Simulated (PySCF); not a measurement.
PySCF job for trichloro(chlorosilyl)silane (Cl4H2Si2), SMILES Cl[SiH2][Si](Cl)(Cl)Cl, HF/def2-TZVP. Coordinates come from a ωB97X-D3(BJ)/def2-SVP optimisation. The values are those of a single conformer.

```python
import numpy as np
from pyscf import gto, scf, dft, lo
from pyscf.data import radii
from pyscf.prop.polarizability import rks as pol

mol = gto.M(
    atom='''
    Si    1.21319065    1.35395637    0.00000003
    Cl   -0.18341826    2.87575950   -0.00000001
    Si    0.00655493   -0.61772066    0.00000000
    Cl   -1.17817171   -0.71890829    1.66465263
    Cl   -1.17817163   -0.71890830   -1.66465268
    Cl    1.29379369   -2.21416712    0.00000003
    H     2.05250813    1.44425589    1.22181997
    H     2.05250818    1.44425590   -1.22181988
    ''',
    basis='def2-TZVP',
    charge=0,
    spin=0,
    symmetry=True,
    max_memory=1600,
    verbose=4,
)
mf = scf.RHF(mol).density_fit(auxbasis='def2-universal-jkfit')
mf.conv_tol = 1e-10
mf.max_cycle = 100
mf.kernel()
mf.analyze()

# [left out here: the lines that compute and print the populations, bond orders and multipoles]
```

Log of the run:

```
PySCF version 2.14.0

[INPUT] verbose = 4
[INPUT] num. atoms = 8
[INPUT] num. electrons = 98
[INPUT] charge = 0
[INPUT] spin (= nelec alpha-beta = 2S) = 0
[INPUT] symmetry True subgroup None
[INPUT] Mole.unit = angstrom
[INPUT] Symbol           X                Y                Z      unit          X                Y                Z       unit  Magmom
[INPUT]  1 Si     1.213190650000   1.353956370000   0.000000030000 AA    2.292598065383   2.558606723910   0.000000056692 Bohr   0.0
[INPUT]  2 Cl    -0.183418260000   2.875759500000  -0.000000010000 AA   -0.346610277644   5.434397855116  -0.000000018897 Bohr   0.0
[INPUT]  3 Si     0.006554930000  -0.617720660000   0.000000000000 AA    0.012387022466  -1.167322868886   0.000000000000 Bohr   0.0
[INPUT]  4 Cl    -1.178171710000  -0.718908290000   1.664652630000 AA   -2.226421859610  -1.358539776779   3.145737563237 Bohr   0.0
[INPUT]  5 Cl    -1.178171630000  -0.718908300000  -1.664652680000 AA   -2.226421708432  -1.358539795677  -3.145737657723 Bohr   0.0
[INPUT]  6 Cl     1.293793690000  -2.214167120000   0.000000030000 AA    2.444915735790  -4.184169450817   0.000000056692 Bohr   0.0
[INPUT]  7 H      2.052508130000   1.444255890000   1.221819970000 AA    3.878678234143   2.729248085890   2.308905116824 Bohr   0.0
[INPUT]  8 H      2.052508180000   1.444255900000  -1.221819880000 AA    3.878678328629   2.729248104787  -2.308904946749 Bohr   0.0

nuclear repulsion = 707.467687635148
point group symmetry = Cs
symmetry origin: [-7.71316693e-10  3.08526699e-09 -1.35945676e-16]
symmetry axis x: [ 1.00000000e+00 -9.34282742e-10  7.66279346e-09]
symmetry axis y: [-9.34282744e-10 -1.00000000e+00  2.09574890e-10]
symmetry axis z: [-7.66279346e-09  2.09574718e-10  1.00000000e+00]
num. orbitals of irrep A' = 143
num. orbitals of irrep A" = 91
number of shells = 86
number of NR pGTOs = 394
number of NR cGTOs = 234
basis = def2-TZVP
ecp = {}


[settings echo left out]
init E= -2417.88180086323
[...]
MO #207 (A" #82), energy= 3.16554549480715 occ= 0
MO #208 (A' #126), energy= 3.26227821549396 occ= 0
MO #209 (A" #83), energy= 3.35570251763166 occ= 0
MO #210 (A' #127), energy= 3.35760013838811 occ= 0
MO #211 (A" #84), energy= 6.73461670684552 occ= 0
MO #212 (A' #128), energy= 6.77406050468835 occ= 0
MO #213 (A' #129), energy= 6.81026778205828 occ= 0
MO #214 (A" #85), energy= 6.82915350295487 occ= 0
MO #215 (A' #130), energy= 6.85268105230372 occ= 0
MO #216 (A' #131), energy= 6.93607776526005 occ= 0
MO #217 (A' #132), energy= 10.8713811814715 occ= 0
MO #218 (A' #133), energy= 11.1327232618144 occ= 0
MO #219 (A" #86), energy= 11.4858345828273 occ= 0
MO #220 (A' #134), energy= 11.4971750310775 occ= 0
MO #221 (A" #87), energy= 11.5072056095484 occ= 0
MO #222 (A" #88), energy= 11.5163816464787 occ= 0
MO #223 (A' #135), energy= 11.5173492331163 occ= 0
MO #224 (A' #136), energy= 11.5328379846673 occ= 0
MO #225 (A" #89), energy= 11.5357469951133 occ= 0
MO #226 (A' #137), energy= 11.5604391963819 occ= 0
MO #227 (A' #138), energy= 11.8808705029881 occ= 0
MO #228 (A" #90), energy= 11.8898198673756 occ= 0
MO #229 (A' #139), energy= 11.9694893176841 occ= 0
MO #230 (A' #140), energy= 12.1629088088728 occ= 0
MO #231 (A' #141), energy= 25.6314233925116 occ= 0
MO #232 (A" #91), energy= 25.7033612775988 occ= 0
MO #233 (A' #142), energy= 25.7486490960538 occ= 0
MO #234 (A' #143), energy= 25.9124138825784 occ= 0
 ** Mulliken pop on meta-lowdin orthogonal AOs  **
 ** Mulliken pop  **
pop of  0 Si 1s           2.00000
pop of  0 Si 2s           1.99991
pop of  0 Si 3s           1.04325
pop of  0 Si 4s           0.00477
pop of  0 Si 5s           0.00012
pop of  0 Si 2px          1.99999
pop of  0 Si 2py          1.99999
pop of  0 Si 2pz          1.99999
pop of  0 Si 3px          0.72210
pop of  0 Si 3py          0.68198
pop of  0 Si 3pz          0.84300
pop of  0 Si 4px          0.01239
pop of  0 Si 4py          0.01340
pop of  0 Si 4pz          0.01107
pop of  0 Si 5px          0.00030
pop of  0 Si 5py          0.00040
pop of  0 Si 5pz          0.00031
pop of  0 Si 6px          0.00001
pop of  0 Si 6py          0.00003
pop of  0 Si 6pz          0.00001
pop of  0 Si 3dxy         0.01844
pop of  0 Si 3dyz         0.00398
pop of  0 Si 3dz^2        0.01455
pop of  0 Si 3dxz         0.01506
pop of  0 Si 3dx2-y2      0.01029
pop of  0 Si 4dxy         0.00235
pop of  0 Si 4dyz         0.00069
pop of  0 Si 4dz^2        0.00154
pop of  0 Si 4dxz         0.00344
pop of  0 Si 4dx2-y2      0.00157
pop of  0 Si 4f-3         0.00085
pop of  0 Si 4f-2         0.00052
pop of  0 Si 4f-1         0.00050
pop of  0 Si 4f+0         0.00049
pop of  0 Si 4f+1         0.00239
pop of  0 Si 4f+2         0.00018
pop of  0 Si 4f+3         0.00201
pop of  1 Cl 1s           2.00000
pop of  1 Cl 2s           1.99995
pop of  1 Cl 3s           1.85105
pop of  1 Cl 4s           0.00096
pop of  1 Cl 5s           0.00011
pop of  1 Cl 2px          1.99999
pop of  1 Cl 2py          1.99999
pop of  1 Cl 2pz          2.00000
pop of  1 Cl 3px          1.76257
pop of  1 Cl 3py          1.73679
pop of  1 Cl 3pz          1.94342
pop of  1 Cl 4px          0.00243
pop of  1 Cl 4py          0.00237
pop of  1 Cl 4pz          0.00210
pop of  1 Cl 5px          0.00057
pop of  1 Cl 5py          0.00059
pop of  1 Cl 5pz          0.00026
pop of  1 Cl 6px          0.00034
pop of  1 Cl 6py          0.00027
pop of  1 Cl 6pz          0.00014
pop of  1 Cl 3dxy         0.01170
pop of  1 Cl 3dyz         0.00204
pop of  1 Cl 3dz^2        0.00419
pop of  1 Cl 3dxz         0.00133
pop of  1 Cl 3dx2-y2      0.00351
pop of  1 Cl 4dxy         0.00035
pop of  1 Cl 4dyz         0.00035
pop of  1 Cl 4dz^2        0.00017
pop of  1 Cl 4dxz         0.00015
pop of  1 Cl 4dx2-y2      0.00049
pop of  1 Cl 4f-3         0.00044
pop of  1 Cl 4f-2         0.00020
pop of  1 Cl 4f-1         0.00024
pop of  1 Cl 4f+0         0.00013
pop of  1 Cl 4f+1         0.00021
pop of  1 Cl 4f+2         0.00002
pop of  1 Cl 4f+3         0.00055
pop of  2 Si 1s           2.00000
pop of  2 Si 2s           1.99989
pop of  2 Si 3s           0.97886
pop of  2 Si 4s           0.00828
pop of  2 Si 5s           0.00009
pop of  2 Si 2px          1.99999
pop of  2 Si 2py          1.99999
pop of  2 Si 2pz          1.99999
pop of  2 Si 3px          0.64971
pop of  2 Si 3py          0.75605
pop of  2 Si 3pz          0.57059
pop of  2 Si 4px          0.01326
pop of  2 Si 4py          0.01351
pop of  2 Si 4pz          0.01342
pop of  2 Si 5px          0.00081
pop of  2 Si 5py          0.00063
pop of  2 Si 5pz          0.00069
pop of  2 Si 6px          0.00001
pop of  2 Si 6py          0.00002
pop of  2 Si 6pz          0.00001
pop of  2 Si 3dxy         0.02239
pop of  2 Si 3dyz         0.01149
pop of  2 Si 3dz^2        0.01957
pop of  2 Si 3dxz         0.01579
pop of  2 Si 3dx2-y2      0.01270
pop of  2 Si 4dxy         0.00373
pop of  2 Si 4dyz         0.00107
pop of  2 Si 4dz^2        0.00320
pop of  2 Si 4dxz         0.00478
pop of  2 Si 4dx2-y2      0.00181
pop of  2 Si 4f-3         0.00120
pop of  2 Si 4f-2         0.00169
pop of  2 Si 4f-1         0.00045
pop of  2 Si 4f+0         0.00187
pop of  2 Si 4f+1         0.00326
pop of  2 Si 4f+2         0.00042
pop of  2 Si 4f+3         0.00210
pop of  3 Cl 1s           2.00000
pop of  3 Cl 2s           1.99995
pop of  3 Cl 3s           1.84882
pop of  3 Cl 4s           0.00146
pop of  3 Cl 5s           0.00012
pop of  3 Cl 2px          1.99999
pop of  3 Cl 2py          2.00000
pop of  3 Cl 2pz          1.99999
pop of  3 Cl 3px          1.80553
pop of  3 Cl 3py          1.93305
pop of  3 Cl 3pz          1.67629
pop of  3 Cl 4px          0.00201
pop of  3 Cl 4py          0.00301
pop of  3 Cl 4pz          0.00200
pop of  3 Cl 5px          0.00051
pop of  3 Cl 5py          0.00029
pop of  3 Cl 5pz          0.00074
pop of  3 Cl 6px          0.00024
pop of  3 Cl 6py          0.00023
pop of  3 Cl 6pz          0.00036
pop of  3 Cl 3dxy         0.00143
pop of  3 Cl 3dyz         0.00269
pop of  3 Cl 3dz^2        0.00693
pop of  3 Cl 3dxz         0.01200
pop of  3 Cl 3dx2-y2      0.00254
pop of  3 Cl 4dxy         0.00020
pop of  3 Cl 4dyz         0.00050
pop of  3 Cl 4dz^2        0.00051
pop of  3 Cl 4dxz         0.00043
pop of  3 Cl 4dx2-y2      0.00023
pop of  3 Cl 4f-3         0.00005
pop of  3 Cl 4f-2         0.00023
pop of  3 Cl 4f-1         0.00016
pop of  3 Cl 4f+0         0.00030
pop of  3 Cl 4f+1         0.00087
pop of  3 Cl 4f+2         0.00043
pop of  3 Cl 4f+3         0.00007
pop of  4 Cl 1s           2.00000
pop of  4 Cl 2s           1.99995
pop of  4 Cl 3s           1.84882
pop of  4 Cl 4s           0.00146
pop of  4 Cl 5s           0.00012
pop of  4 Cl 2px          1.99999
pop of  4 Cl 2py          2.00000
pop of  4 Cl 2pz          1.99999
pop of  4 Cl 3px          1.80553
pop of  4 Cl 3py          1.93305
pop of  4 Cl 3pz          1.67629
pop of  4 Cl 4px          0.00201
pop of  4 Cl 4py          0.00301
pop of  4 Cl 4pz          0.00200
pop of  4 Cl 5px          0.00051
pop of  4 Cl 5py          0.00029
pop of  4 Cl 5pz          0.00074
pop of  4 Cl 6px          0.00024
pop of  4 Cl 6py          0.00023
pop of  4 Cl 6pz          0.00036
pop of  4 Cl 3dxy         0.00143
pop of  4 Cl 3dyz         0.00269
pop of  4 Cl 3dz^2        0.00693
pop of  4 Cl 3dxz         0.01200
pop of  4 Cl 3dx2-y2      0.00254
pop of  4 Cl 4dxy         0.00020
pop of  4 Cl 4dyz         0.00050
pop of  4 Cl 4dz^2        0.00051
pop of  4 Cl 4dxz         0.00043
pop of  4 Cl 4dx2-y2      0.00023
pop of  4 Cl 4f-3         0.00005
pop of  4 Cl 4f-2         0.00023
pop of  4 Cl 4f-1         0.00016
pop of  4 Cl 4f+0         0.00030
pop of  4 Cl 4f+1         0.00087
pop of  4 Cl 4f+2         0.00043
pop of  4 Cl 4f+3         0.00007
pop of  5 Cl 1s           2.00000
pop of  5 Cl 2s           1.99995
pop of  5 Cl 3s           1.85023
pop of  5 Cl 4s           0.00145
pop of  5 Cl 5s           0.00012
pop of  5 Cl 2px          1.99999
pop of  5 Cl 2py          1.99999
pop of  5 Cl 2pz          2.00000
pop of  5 Cl 3px          1.77926
pop of  5 Cl 3py          1.71231
pop of  5 Cl 3pz          1.92993
pop of  5 Cl 4px          0.00256
pop of  5 Cl 4py          0.00252
pop of  5 Cl 4pz          0.00160
pop of  5 Cl 5px          0.00058
pop of  5 Cl 5py          0.00072
pop of  5 Cl 5pz          0.00027
pop of  5 Cl 6px          0.00035
pop of  5 Cl 6py          0.00030
pop of  5 Cl 6pz          0.00015
pop of  5 Cl 3dxy         0.01254
pop of  5 Cl 3dyz         0.00278
pop of  5 Cl 3dz^2        0.00452
pop of  5 Cl 3dxz         0.00134
pop of  5 Cl 3dx2-y2      0.00404
pop of  5 Cl 4dxy         0.00041
pop of  5 Cl 4dyz         0.00040
pop of  5 Cl 4dz^2        0.00018
pop of  5 Cl 4dxz         0.00019
pop of  5 Cl 4dx2-y2      0.00066
pop of  5 Cl 4f-3         0.00045
pop of  5 Cl 4f-2         0.00023
pop of  5 Cl 4f-1         0.00030
pop of  5 Cl 4f+0         0.00016
pop of  5 Cl 4f+1         0.00021
pop of  5 Cl 4f+2         0.00003
pop of  5 Cl 4f+3         0.00068
pop of  6 H 1s            1.10122
pop of  6 H 2s            0.00433
pop of  6 H 3s            0.00099
pop of  6 H 2px           0.00186
pop of  6 H 2py           0.00021
pop of  6 H 2pz           0.00398
pop of  7 H 1s            1.10122
pop of  7 H 2s            0.00433
pop of  7 H 3s            0.00099
pop of  7 H 2px           0.00186
pop of  7 H 2py           0.00021
pop of  7 H 2pz           0.00398
 [note: PySCF takes these on meta-Lowdin orbitals]
 ** Mulliken atomic charges  **
charge of    0Si =      0.58810
charge of    1Cl =     -0.32992
charge of    2Si =      0.88667
charge of    3Cl =     -0.30414
charge of    4Cl =     -0.30414
charge of    5Cl =     -0.31140
charge of    6H =     -0.11258
charge of    7H =     -0.11258
Dipole moment(X, Y, Z, Debye):  1.51627,  0.26849,  0.00000
Mulliken charges [ 0.3707 -0.303   0.7524 -0.2601 -0.2601 -0.2684 -0.0157 -0.0157] spin [0. 0. 0. 0. 0. 0. 0. 0.]
lowdin charges [-0.0708  0.192  -0.7626  0.2443  0.2443  0.234  -0.0406 -0.0406] spin [0. 0. 0. 0. 0. 0. 0. 0.]
meta_lowdin charges [ 0.5881 -0.3299  0.8867 -0.3041 -0.3041 -0.3114 -0.1126 -0.1126] spin [0. 0. 0. 0. 0. 0. 0. 0.]
IAO charges [ 0.6861 -0.3523  0.9611 -0.3297 -0.3297 -0.337  -0.1492 -0.1492] spin [0. 0. 0. 0. 0. 0. 0. 0.]
bond order Si1-Cl2: Mayer 1.065, Wiberg (Lowdin) 1.783
bond order Si1-Si3: Mayer 0.947, Wiberg (Lowdin) 1.071
bond order Si3-Cl4: Mayer 1.120, Wiberg (Lowdin) 1.828
bond order Si3-Cl5: Mayer 1.120, Wiberg (Lowdin) 1.828
bond order Si3-Cl6: Mayer 1.106, Wiberg (Lowdin) 1.815
bond order Si1-H7: Mayer 0.957, Wiberg (Lowdin) 0.947
bond order Si1-H8: Mayer 0.957, Wiberg (Lowdin) 0.947
dipole / D [1.5163 0.2685 0.    ] traceless quadrupole (Buckingham) / D A [[ 3.7167  2.8762  0.    ]
 [ 2.8762 -4.3324  0.    ]
 [ 0.      0.      0.6157]]
ESP charges [ 0.1854 -0.1273  0.0731 -0.0484 -0.0484 -0.0519  0.0087  0.0087]
Isotropic polarizability 89.1597964126
Polarizability anisotropy 9.77784633641
 [note: in bohr^3; PySCF takes this from the diagonal elements alone. The xy element is -4.246 in this frame, so the full, rotation-invariant anisotropy is larger]
```

The run converged.

Cost: about 60 core-seconds (a rough figure).
